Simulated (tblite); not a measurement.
C4H13FGeSi.
Atom-mapped SMILES: `[CH3:1][CH2:2][Ge@@H:3]([CH2:4][F:5])[CH2:6][SiH3:7]` (hydrogens: H8, H9, H10 on C1; H11, H12 on C2; H13 on Ge3; H14, H15 on C4; H16, H17 on C6; H18, H19, H20 on Si7)

Computed with GFN2-xTB (tblite), gas phase: L-BFGS steps from a force-field or distance-geometry start until the largest atomic force falls under 0.01 eV/Å.

Step 21: E = -640.9421 eV
```
atom  x, y, z in Å  |  force x, y, z in eV/Å
C1     -1.7281   -1.8993    0.1702   -0.004   0.008   0.014
C2     -1.6235   -0.3966    0.3834    0.004   0.042   0.002
Ge3    -0.3344    0.4733   -0.8597    0.039   0.007  -0.003
C4     -0.2099    2.4313   -0.4468   -0.017  -0.019   0.015
F5      0.7308    3.0037   -1.2807   -0.001  -0.039   0.007
C6      1.4651   -0.3482   -0.7250   -0.016   0.004  -0.019
Si7     2.1658   -0.2650    1.0394   -0.005   0.002  -0.029
H8     -2.0478   -2.1238   -0.8454   -0.005   0.010   0.003
H9     -0.7640   -2.3751    0.3355    0.002  -0.015   0.004
H10    -2.4484   -2.3309    0.8626   -0.006  -0.045  -0.008
H11    -1.2961   -0.1981    1.4056   -0.023   0.016   0.007
H12    -2.6088    0.0569    0.2715   -0.013   0.017  -0.012
H13    -0.8361    0.3636   -2.2937    0.000  -0.004  -0.014
H14     0.1263    2.6135    0.5769   -0.013   0.022  -0.017
H15    -1.1441    2.9713   -0.6158    0.006  -0.012   0.008
H16     1.3914   -1.3838   -1.0573    0.031   0.010   0.020
H17     2.1318    0.1590   -1.4214   -0.004   0.006   0.039
H18     3.4872   -0.8965    1.0782   -0.004  -0.004  -0.030
H19     2.2706    1.1335    1.4631    0.013  -0.006   0.015
H20     1.2671   -0.9780    1.9564    0.017   0.001  -0.002
```

Step 22: E = -640.9425 eV
```
atom  x, y, z in Å  |  force x, y, z in eV/Å
C1     -1.7287   -1.8988    0.1712   -0.010  -0.020   0.005
C2     -1.6237   -0.3959    0.3825   -0.013   0.011   0.017
Ge3    -0.3349    0.4733   -0.8588    0.050   0.018  -0.028
C4     -0.2101    2.4318   -0.4465   -0.021  -0.025   0.018
F5      0.7318    3.0012   -1.2816   -0.012  -0.035   0.014
C6      1.4648   -0.3471   -0.7243   -0.007   0.002  -0.017
Si7     2.1671   -0.2650    1.0395   -0.005   0.001  -0.027
H8     -2.0487   -2.1254   -0.8435   -0.007   0.016  -0.017
H9     -0.7658   -2.3772    0.3360    0.012  -0.002   0.009
H10    -2.4491   -2.3324    0.8624   -0.008  -0.027   0.003
H11    -1.2989   -0.1982    1.4053   -0.014   0.026   0.016
H12    -2.6089    0.0570    0.2694   -0.021   0.021  -0.014
H13    -0.8350    0.3649   -2.2949    0.003  -0.004   0.005
H14     0.1256    2.6162    0.5772   -0.012   0.018  -0.025
H15    -1.1449    2.9710   -0.6165    0.020  -0.009   0.003
H16     1.3921   -1.3826   -1.0570    0.030   0.012   0.019
H17     2.1317    0.1610   -1.4200   -0.008   0.004   0.037
H18     3.4884   -0.8975    1.0760   -0.009  -0.001  -0.030
H19     2.2730    1.1334    1.4642    0.012  -0.011   0.014
H20     1.2690   -0.9792    1.9564    0.018   0.003  -0.002
```

Step 23: E = -640.9430 eV
```
atom  x, y, z in Å  |  force x, y, z in eV/Å
C1     -1.7297   -1.8988    0.1725   -0.013  -0.039  -0.005
C2     -1.6244   -0.3951    0.3816   -0.028  -0.025   0.026
Ge3    -0.3346    0.4738   -0.8580    0.035   0.017  -0.041
C4     -0.2106    2.4321   -0.4460   -0.018  -0.027   0.014
F5      0.7328    2.9976   -1.2824   -0.020  -0.026   0.016
C6      1.4643   -0.3455   -0.7236    0.007  -0.001  -0.007
Si7     2.1688   -0.2650    1.0392   -0.003   0.000  -0.016
H8     -2.0501   -2.1272   -0.8414   -0.007   0.023  -0.030
H9     -0.7679   -2.3799    0.3368    0.016   0.016   0.012
H10    -2.4503   -2.3345    0.8625   -0.006  -0.005   0.010
H11    -1.3027   -0.1979    1.4052   -0.006   0.036   0.020
H12    -2.6096    0.0572    0.2663   -0.021   0.021  -0.014
H13    -0.8334    0.3665   -2.2961    0.007  -0.002   0.024
H14     0.1245    2.6203    0.5772   -0.010   0.012  -0.023
H15    -1.1454    2.9707   -0.6175    0.025  -0.004  -0.003
H16     1.3933   -1.3808   -1.0565    0.027   0.007   0.013
H17     2.1314    0.1637   -1.4177   -0.003   0.007   0.025
H18     3.4899   -0.8987    1.0727   -0.013   0.002  -0.029
H19     2.2765    1.1330    1.4658    0.011  -0.017   0.011
H20     1.2719   -0.9807    1.9563    0.020   0.006  -0.003
```

Q: Estimate the geometry and energy of step 24. (The exact step hangs on the optimiser's Hessian estimate; all steps are aligned on step 23, rigid shifts and turns removed.)

A: E = -640.9436 eV, largest force 0.064 eV/Å
```
atom  x, y, z in Å  |  force x, y, z in eV/Å
C1     -1.7311   -1.8997    0.1739   -0.013  -0.040  -0.012
C2     -1.6256   -0.3949    0.3809   -0.034  -0.049   0.024
Ge3    -0.3337    0.4746   -0.8577    0.001  -0.001  -0.030
C4     -0.2114    2.4321   -0.4452   -0.010  -0.023   0.004
F5      0.7336    2.9931   -1.2832   -0.020  -0.013   0.012
C6      1.4639   -0.3435   -0.7226    0.018  -0.002   0.006
Si7     2.1708   -0.2650    1.0388    0.001   0.000  -0.001
H8     -2.0521   -2.1293   -0.8397   -0.004   0.026  -0.033
H9     -0.7700   -2.3828    0.3381    0.013   0.032   0.012
H10    -2.4519   -2.3368    0.8632   -0.004   0.012   0.014
H11    -1.3072   -0.1970    1.4055   -0.002   0.039   0.015
H12    -2.6108    0.0576    0.2623   -0.013   0.013  -0.012
H13    -0.8313    0.3686   -2.2971    0.010  -0.001   0.034
H14     0.1231    2.6252    0.5767   -0.006   0.002  -0.010
H15    -1.1456    2.9704   -0.6190    0.019   0.002  -0.010
H16     1.3950   -1.3785   -1.0557    0.023  -0.003   0.005
H17     2.1310    0.1671   -1.4148    0.007   0.013   0.006
H18     3.4917   -0.9001    1.0684   -0.015   0.005  -0.029
H19     2.2808    1.1322    1.4679    0.009  -0.020   0.009
H20     1.2757   -0.9825    1.9563    0.019   0.008  -0.003
```

The energy changes by -0.0005 eV. The first-order estimate −F·Δx gives -0.0007 eV and the mean of the old and new forces, exact on a quadratic surface, -0.0005 eV. The step makes an angle of 72° with the force vector and moves no atom by more than 0.005 Å.

What follows is the cost of the whole relaxation. On one thread of an Arm Neoverse V2, no GPU, shared host with 96 logical CPUs at a one-minute load of 35, this took 0.37 s of wall time.
